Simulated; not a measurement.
Results of a calculation; reference values are marked as such.
Species: Hg3+. Configuration: [Xe] 4f14 5d9.

Code: a radial shooting solver on a logarithmic mesh with Libxc functionals. Model: Dirac Kohn-Sham, PW91, spin-unpolarised, spherical densities, finite nucleus; open shells fill j = l - 1/2 first; Fermi nuclear charge, rms radius 5.4648 fm.

Energy parts (eV):
part                       energy
total                  -534889.63
kinetic                 616628.36
electron-nucleus      -1346413.06
Hartree                 205084.79
exchange-correlation    -10189.73

Orbitals (lengths in bohr, moments of r in powers of bohr):
| orbital | occ. | eigenvalue (eV) | <r> | <r^2> | <1/r> | small-component weight |
|---|---|---|---|---|---|---|
| 1s1/2 | 2 | -83037.15 | 0.01659 | 0.0003810 | 97.50 | 9.25e-02 |
| 2s1/2 | 2 | -14734.26 | 0.06926 | 0.005741 | 24.02 | 2.13e-02 |
| 2p1/2 | 2 | -14143.46 | 0.05692 | 0.004053 | 23.98 | 2.14e-02 |
| 2p3/2 | 4 | -12195.37 | 0.06559 | 0.005239 | 19.41 | 1.89e-02 |
| 3s1/2 | 2 | -3522.338 | 0.1801 | 0.03725 | 8.814 | 7.11e-03 |
| 3p1/2 | 2 | -3255.025 | 0.1704 | 0.03392 | 8.730 | 7.06e-03 |
| 3p3/2 | 4 | -2823.540 | 0.1863 | 0.04031 | 7.537 | 6.36e-03 |
| 3d3/2 | 4 | -2378.976 | 0.1621 | 0.03086 | 7.436 | 6.24e-03 |
| 3d5/2 | 6 | -2286.513 | 0.1669 | 0.03259 | 7.166 | 6.05e-03 |
| 4s1/2 | 2 | -801.1239 | 0.3991 | 0.1800 | 3.734 | 2.42e-03 |
| 4p1/2 | 2 | -686.2980 | 0.4011 | 0.1832 | 3.626 | 2.33e-03 |
| 4p3/2 | 4 | -582.0818 | 0.4353 | 0.2154 | 3.212 | 2.06e-03 |
| 4d3/2 | 4 | -393.9361 | 0.4424 | 0.2263 | 3.011 | 1.86e-03 |
| 4d5/2 | 6 | -374.5045 | 0.4536 | 0.2377 | 2.916 | 1.79e-03 |
| 4f5/2 | 6 | -132.3886 | 0.4790 | 0.2769 | 2.554 | 1.42e-03 |
| 4f7/2 | 8 | -128.1923 | 0.4857 | 0.2847 | 2.517 | 1.39e-03 |
| 5s1/2 | 2 | -152.0239 | 0.9008 | 0.9100 | 1.526 | 6.25e-04 |
| 5p1/2 | 2 | -114.0046 | 0.9682 | 1.058 | 1.402 | 5.40e-04 |
| 5p3/2 | 4 | -95.5459 | 1.062 | 1.272 | 1.252 | 4.57e-04 |
| 5d3/2 | 4 | -43.7261 | 1.361 | 2.145 | 0.9602 | 2.78e-04 |
| 5d5/2 | 5 | -41.6557 | 1.406 | 2.289 | 0.9263 | 2.61e-04 |
| 6s1/2 | 0 | -34.2237 | 2.235 | 5.581 | 0.5743 | 1.10e-04 |
| 6p1/2 | 0 | -25.8988 | 2.590 | 7.500 | 0.4897 | 8.16e-05 |
| 6p3/2 | 0 | -23.6329 | 2.804 | 8.763 | 0.4486 | 7.09e-05 |

The highest occupied level is 5d5/2 at -41.656 eV. The electron density at the nucleus is 2.324e+06 e/bohr^3. For comparison, the ionisation energy in NIST's Atomic Spectra Database is 48.6 eV (measured). In exact Kohn-Sham theory the highest level is minus the ionisation energy, but local and semilocal functionals leave it too shallow, through self-interaction and a potential that decays too fast; potentials with the right tail come closer. Summed over all electrons, <r^2> = 37.57 bohr^2, which gives a Langevin (diamagnetic) susceptibility term of -29.8 x 10^-6 cm^3/mol. The density falls to 0.001 e/bohr^3 at r = 3.25 bohr.

Beside tabulated values, note that spin-unpolarised runs miss the spin-polarisation part of the exchange energy of open shells.

The calculation behind this took 0.13 s of wall time on one thread (processor not recorded).
